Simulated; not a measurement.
## Nudged elastic band run: BClFH6NSi

Input file:

```yaml
crystal:
  periodic: [false, false, false]
  atoms:
    - { symbol: B, position_ang: [0.080841, -0.089594, 0.299045] }
    - { symbol: H, position_ang: [0.251351, 0.575828, 1.28752] }
    - { symbol: Cl, position_ang: [1.398449, 0.236679, -0.999358] }
    - { symbol: F, position_ang: [-1.190799, -0.099118, -0.215794] }
    - { symbol: "N", position_ang: [0.357116, -1.680098, 0.737321] }
    - { symbol: H, position_ang: [0.447112, -2.208659, -0.135891] }
    - { symbol: Si, position_ang: [1.786506, -1.946432, 1.845559] }
    - { symbol: H, position_ang: [1.856534, -3.403106, 2.118897] }
    - { symbol: H, position_ang: [2.988572, -1.469324, 1.144098] }
    - { symbol: H, position_ang: [1.487528, -1.196526, 3.08112] }
    - { symbol: H, position_ang: [-0.51321, -1.99655, 1.175781] }
basis:
  gaussian: { orbitals: "6-31G*" }
hamiltonian:
  xc: b3lyp
  dispersion: d4
neb:
  order_check: false
  images: 5
  f_tol: 0.05
  max_iterations: 60
  final_atoms:
    - { symbol: B, position_ang: [0.55244586, -0.53335015, -0.48833193] }
    - { symbol: H, position_ang: [-1.66537438, -0.40704951, 2.75981141] }
    - { symbol: Cl, position_ang: [1.74404737, 0.79421505, -0.51930058] }
    - { symbol: F, position_ang: [-0.49775827, -0.44771854, -1.30145789] }
    - { symbol: "N", position_ang: [0.72831063, -1.62890689, 0.37048884] }
    - { symbol: H, position_ang: [0.00041948, -2.33532087, 0.31206573] }
    - { symbol: Si, position_ang: [2.04843408, -1.94617057, 1.5002716] }
    - { symbol: H, position_ang: [1.72255436, -3.25161258, 2.12988387] }
    - { symbol: H, position_ang: [3.34886192, -2.04159543, 0.79338125] }
    - { symbol: H, position_ang: [2.13112364, -0.89227341, 2.53996291] }
    - { symbol: H, position_ang: [-1.16306469, -0.58711709, 2.24152279] }
  initial_path:
    images:
      - { positions_ang: [[0.080841, -0.089594, 0.299045], [0.251351, 0.575828, 1.28752], [1.398449, 0.236679, -0.999358], [-1.190799, -0.099118, -0.215794], [0.357116, -1.680098, 0.737321], [0.447112, -2.208659, -0.135891], [1.786506, -1.946432, 1.845559], [1.856534, -3.403106, 2.118897], [2.988572, -1.469324, 1.144098], [1.487528, -1.196526, 3.08112], [-0.51321, -1.99655, 1.175781]] }
      - { positions_ang: [[0.04427994, -0.06308104, 0.20357564], [0.15964346, 0.37628781, 1.37587197], [1.45847099, 0.16855209, -0.97368605], [-1.18514768, -0.07580984, -0.35845512], [0.37103726, -1.69274933, 0.68502206], [0.24754851, -2.32227435, -0.01694555], [1.77927081, -1.95451165, 1.81583398], [1.95045951, -3.39605805, 2.00379198], [2.96382911, -1.36913045, 1.2119372], [1.43805703, -1.31910223, 3.08491333], [-0.27744894, -1.62902295, 1.30643856]] }
      - { positions_ang: [[0.00771888, -0.03656808, 0.10810629], [0.06793592, 0.17674762, 1.46422394], [1.51849297, 0.10042518, -0.9480141], [-1.17949637, -0.05250169, -0.50111625], [0.38495853, -1.70540066, 0.63272311], [0.04798502, -2.43588971, 0.1019999], [1.77203561, -1.9625913, 1.78610897], [2.04438502, -3.3890101, 1.88868696], [2.93908623, -1.26893691, 1.2797764], [1.38858605, -1.44167846, 3.08870666], [-0.04168788, -1.26149591, 1.43709612]] }
      - { positions_ang: [[-0.02884217, -0.01005512, 0.01263693], [-0.02377161, -0.02279257, 1.55257591], [1.57851496, 0.03229827, -0.92234215], [-1.17384505, -0.02919353, -0.64377737], [0.39887979, -1.71805198, 0.58042417], [-0.15157846, -2.54950506, 0.22094535], [1.76480042, -1.97067094, 1.75638395], [2.13831053, -3.38196215, 1.77358194], [2.91434334, -1.16874336, 1.3476156], [1.33911508, -1.56425469, 3.09249999], [0.19407318, -0.89396886, 1.56775368]] }
      - { positions_ang: [[0.1649205, -0.1844868, -0.15435269], [-0.57097254, -0.15087821, 1.95498774], [1.63369243, 0.28627053, -0.78799496], [-0.94848279, -0.16870186, -0.86300421], [0.50869007, -1.68833695, 0.51044573], [-0.10091248, -2.47811033, 0.25131881], [1.85934497, -1.96250415, 1.67101317], [1.99972514, -3.3385123, 1.89234925], [3.05918287, -1.45969405, 1.16287081], [1.60311793, -1.34026093, 2.90832096], [-0.25830611, -0.79168494, 1.79234339]] }
      - { positions_ang: [[0.35868318, -0.35891847, -0.32134231], [-1.11817346, -0.27896386, 2.35739958], [1.6888699, 0.54024279, -0.65364777], [-0.72312053, -0.3082102, -1.08223105], [0.61850035, -1.65862192, 0.44046728], [-0.0502465, -2.4067156, 0.28169227], [1.95388952, -1.95433736, 1.58564238], [1.86113975, -3.29506244, 2.01111656], [3.2040224, -1.75064474, 0.97812603], [1.86712079, -1.11626717, 2.72414194], [-0.7106854, -0.68940101, 2.01693309]] }
      - { positions_ang: [[0.55244586, -0.53335015, -0.48833193], [-1.66537438, -0.40704951, 2.75981141], [1.74404737, 0.79421505, -0.51930058], [-0.49775827, -0.44771854, -1.30145789], [0.72831063, -1.62890689, 0.37048884], [0.00041948, -2.33532087, 0.31206573], [2.04843408, -1.94617057, 1.5002716], [1.72255436, -3.25161258, 2.12988387], [3.34886192, -2.04159543, 0.79338125], [2.13112364, -0.89227341, 2.53996291], [-1.16306469, -0.58711709, 2.24152279]] }
```

Run as:

```bash
$ dft run input.yaml --threads 2 --pin off --max-ram 3072MiB --backend cpu --events-out ev --progress --plain --runs-dir out
```

Output, in part (warnings, iteration lines, the closing report on the highest movable image, with atoms numbered from 0):

```
NEB end point (image 0): max|allowed force component| = 1.173e-2 eV/Å (the criterion of neb.relax_end_points is 1.000e-2)
NEB end point (image 6): max|allowed force component| = 2.135e-2 eV/Å (the criterion of neb.relax_end_points is 1.000e-2)
NEB iter   1: max|band force component| = 7.264e0 eV/Å  barrier→ = 4.8467 eV  barrier← = 5.1322 eV  Δτ_max = 0.2000 Å  (182 SCF iters)
NEB iter   2: max|band force component| = 5.021e0 eV/Å  barrier→ = 3.3971 eV  barrier← = 3.6826 eV  Δτ_max = 0.2000 Å  (143 SCF iters)
NEB iter   3: max|band force component| = 3.498e0 eV/Å  barrier→ = 2.8136 eV  barrier← = 3.0992 eV  Δτ_max = 0.2000 Å  (145 SCF iters)
NEB iter   4: max|band force component| = 2.906e0 eV/Å  barrier→ = 2.6559 eV  barrier← = 2.9415 eV  Δτ_max = 0.1966 Å  (141 SCF iters)
NEB iter   5: max|band force component| = 6.235e0 eV/Å  barrier→ = 2.1671 eV  barrier← = 2.4527 eV  Δτ_max = 0.1017 Å  (136 SCF iters)
NEB iter   6: max|band force component| = 2.267e0 eV/Å  barrier→ = 1.3879 eV  barrier← = 1.6735 eV  Δτ_max = 0.1997 Å  (133 SCF iters)
NEB iter   7: max|band force component| = 1.642e0 eV/Å  barrier→ = 0.9600 eV  barrier← = 1.2456 eV  Δτ_max = 0.2000 Å  (128 SCF iters)
NEB iter   8: max|band force component| = 2.990e0 eV/Å  barrier→ = 0.6880 eV  barrier← = 0.9736 eV  Δτ_max = 0.0996 Å  (139 SCF iters)
NEB iter   9: max|band force component| = 7.615e-1 eV/Å  barrier→ = 0.5340 eV  barrier← = 0.8196 eV  Δτ_max = 0.2000 Å  (131 SCF iters)
NEB iter  10: max|band force component| = 1.752e0 eV/Å  barrier→ = 1.0015 eV  barrier← = 1.2871 eV  Δτ_max = 0.1003 Å  (136 SCF iters)
NEB iter  11: max|band force component| = 2.341e0 eV/Å  barrier→ = 1.3968 eV  barrier← = 1.6824 eV  CI = image 3  Δτ_max = 0.2000 Å  (132 SCF iters)
NEB iter  12: max|band force component| = 1.663e0 eV/Å  barrier→ = 1.5319 eV  barrier← = 1.8175 eV  CI = image 3  Δτ_max = 0.2000 Å  (131 SCF iters)
NEB iter  13: max|band force component| = 2.046e0 eV/Å  barrier→ = 2.0871 eV  barrier← = 2.3727 eV  CI = image 3  Δτ_max = 0.1006 Å  (139 SCF iters)
NEB iter  14: max|band force component| = 1.592e0 eV/Å  barrier→ = 2.1101 eV  barrier← = 2.3957 eV  CI = image 3  Δτ_max = 0.1550 Å  (136 SCF iters)
NEB iter  15: max|band force component| = 6.134e-1 eV/Å  barrier→ = 1.8572 eV  barrier← = 2.1427 eV  CI = image 3  Δτ_max = 0.0703 Å  (128 SCF iters)
NEB iter  16: max|band force component| = 3.087e-1 eV/Å  barrier→ = 1.8344 eV  barrier← = 2.1200 eV  CI = image 3  Δτ_max = 0.0702 Å  (132 SCF iters)
NEB iter  17: max|band force component| = 2.407e-1 eV/Å  barrier→ = 1.8249 eV  barrier← = 2.1105 eV  CI = image 3  Δτ_max = 0.1985 Å  (126 SCF iters)
NEB iter  18: max|band force component| = 3.393e-1 eV/Å  barrier→ = 1.8123 eV  barrier← = 2.0979 eV  CI = image 3  Δτ_max = 0.1014 Å  (130 SCF iters)
NEB iter  19: max|band force component| = 3.313e-1 eV/Å  barrier→ = 1.8054 eV  barrier← = 2.0910 eV  CI = image 3  Δτ_max = 0.0470 Å  (127 SCF iters)
NEB iter  20: max|band force component| = 1.390e-1 eV/Å  barrier→ = 1.8037 eV  barrier← = 2.0893 eV  CI = image 3  Δτ_max = 0.0343 Å  (127 SCF iters)
NEB iter  21: max|band force component| = 7.231e-2 eV/Å  barrier→ = 1.8029 eV  barrier← = 2.0885 eV  CI = image 3  Δτ_max = 0.0452 Å  (122 SCF iters)
NEB iter  22: max|band force component| = 1.780e-2 eV/Å  barrier→ = 1.8027 eV  barrier← = 2.0883 eV  CI = image 3  Δτ_max = 0.0000 Å  (252 SCF iters)
Total energy: -25383.31248365 eV, -932.8195283470 hartree
Atom 0 at     0.072915    -0.294504     0.155325 Å, force    -0.008532    -0.008885    -0.014709 eV/Å
Atom 1 at    -0.795942     0.165034     1.160395 Å, force     0.011817     0.006826     0.000390 eV/Å
Atom 2 at     1.433041     0.916504     0.131942 Å, force    -0.004229    -0.001276     0.003924 eV/Å
Atom 3 at    -0.670924    -0.430609    -0.961993 Å, force     0.004825     0.006061     0.000548 eV/Å
Atom 4 at     0.424457    -1.650464     0.844435 Å, force     0.002789     0.002229    -0.009937 eV/Å
Atom 5 at    -0.106292    -2.414303     0.428423 Å, force    -0.002229    -0.001788     0.006543 eV/Å
Atom 6 at     1.960228    -2.096041     1.617272 Å, force     0.006186     0.001698     0.001525 eV/Å
Atom 7 at     1.753729    -3.461490     2.164471 Å, force     0.001051    -0.002791     0.000042 eV/Å
Atom 8 at     3.096936    -2.113909     0.666225 Å, force     0.000029     0.001355     0.001884 eV/Å
Atom 9 at     2.223553    -1.140744     2.716315 Å, force     0.000935    -0.000822     0.000750 eV/Å
Atom 10 at    -0.441702    -0.756374     1.415487 Å, force    -0.012642    -0.002608     0.009040 eV/Å
Dipole moment:    -0.140421    -0.596496     0.367558 e Å
```

The run converged. Beside the main top the profile has a ripple of under 15 meV (maxima at images 1, 3), which may be a very shallow well or noise. Neighbouring images differ by up to 1.9 eV, so the band resolves the path poorly. A vibrational analysis at the climbing image gives one clearly imaginary mode, 1527i cm⁻¹: a first-order saddle point. The orbitals stay closed-shell, which can raise the energy where a bond breaks towards radicals; this wasn't checked here.

Final band (atoms are numbered from 1 in the order of the input):

| image | path coordinate (Å) | energy (kcal/mol) | B1–H2 (Å) | N5–H11 (Å) | H2–H11 (Å) |
| --- | --- | --- | --- | --- | --- |
| 0 | 0.00 | 0.0 | 1.20 | 1.02 | 2.69 |
| 1 | 1.59 | 0.5 | 1.20 | 1.02 | 2.74 |
| 2 | 3.17 | 0.4 | 1.20 | 1.02 | 2.39 |
| 3 | 4.76 | 41.6 | 1.41 | 1.37 | 1.02 |
| 4 | 5.82 | -2.0 | 2.43 | 2.31 | 0.74 |
| 5 | 6.88 | -6.5 | 3.41 | 2.87 | 0.74 |
| 6 | 7.94 | -6.6 | 3.94 | 2.86 | 0.74 |

Run time: 5.4 min on 2 threads of Arm Neoverse V1 (shared host), peak memory 0.21 GiB.
